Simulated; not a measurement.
Reactions of CH$_{5}$BOSe, SMILES `CB(O)[SeH]`.

Calculated with an electronic-structure code (gas phase, PBE0-D4/def2-TZVP geometries, no zero-point term in ΔE). CCSD(T)/CBS is the MP2 limit (def2-TZVPP, def2-QZVPP) plus CCSD(T) − MP2 in def2-TZVPP, frozen cores. This one scheme is used for every species. DFT in def2-TZVPP. Elements past krypton have def2 core potentials. For Ge, Hf, Se outer-core shells are correlated without core-valence functions, which leaves a few kJ/mol of doubt a bond. Scalar relativity is left out up to krypton. One conformer a species, not always the lowest.

| reaction | r2SCAN-D4 (kJ/mol) | ωB97X-V (kJ/mol) | ωB97M-V (kJ/mol) | CCSD(T)/CBS(def2) (kJ/mol) |
| --- | --- | --- | --- | --- |
| `CB(O)[SeH]` + `CB(O)[SiH3]` → `CB(C)[SeH]` + `OB(O)[SiH3]` | 0 | 0 | 0 | -3 |
| `CB(O)[SeH]` + `C[SiH](N)CN` → `C[SiH](N)[SeH]` + `CB(O)CN` | -11 | -11 | -12 | -11 |
| `CB(O)[SeH]` + `[F][Hf]([F])([SeH])[SeH]` → `[F][Hf]([SeH])([SeH])[SeH]` + `CB(O)F` | -6 | -2 | -8 | -13 |
| `CB(O)[SeH]` + `O=[CH][GeH3]` → `C[B]([GeH3])[SeH]` + `O=CO` | 49 | 54 | 59 | 56 |
| `CB(O)[SeH]` + `[Cl][GeH3]` → `[Cl][GeH2][SeH]` + `CBO` | 10 | 8 | 6 | 9 |
| `CB(O)[SeH]` + `C[B](F)[GeH3]` → `CB(O)F` + `C[B]([GeH3])[SeH]` | -41 | -37 | -38 | -44 |
| `CB(O)[SeH]` + `O[SiH]1CN1` → `O[Si]1([SeH])CN1` + `CBO` | 4 | 3 | 2 | 4 |
| `CB(O)[SeH]` + `OC=S` → `OC(=S)[SeH]` + `CBO` | 65 | 68 | 68 | 72 |
| `CB(O)[SeH]` + `N=C[SiH2]F` → `N=C[SiH2][SeH]` + `CB(O)F` | -24 | -24 | -26 | -21 |
| `CB(O)[SeH]` + `C1CO1` → `[SeH]C1CO1` + `CBO` | 111 | 105 | 106 | 109 |

Largest T1 diagnostic: 0.018, for `OC=S`.

Wall-clock times of runs on species here (5 to 15 atoms): PBE0-D4/def2-TZVPP single point (25 runs), 1.1 to 8 s each on 2 to 4 threads, plus one NVIDIA H100 GPU for one of the runs; PBE0-D4/def2-TZVP vibrational analysis (18 runs), 14 s to 3.1 min each on 2 to 4 threads, plus one NVIDIA H100 GPU for one of the runs. They ran on various AMD EPYC, Arm Neoverse and Intel Xeon processors (where recorded). Some hosts and some GPUs were shared, so the times are rough. The program was a development build.
